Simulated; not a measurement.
Task: Name a neutral molecule of B, C, F, Se and H with size of the dipole moment (PBE/def2-TZVPP) between 1.95 and 2.25 D and LUMO energy (ωB97M-V/def2-TZVPP) between 1.65 and 1.95 eV (PBE0-D4/def2-TZVP geometry).

Result: `C[Se]B(F)F` (1.98 D, 1.73 eV). Other molecules can fit too; these were computed, each in one conformer that needn't be the lowest.

Wall-clock time of a run on this molecule: PBE0-D4/def2-TZVP vibrational analysis, 1.8 min. It ran on 4 threads of Arm Neoverse V1. Shared host; development build.
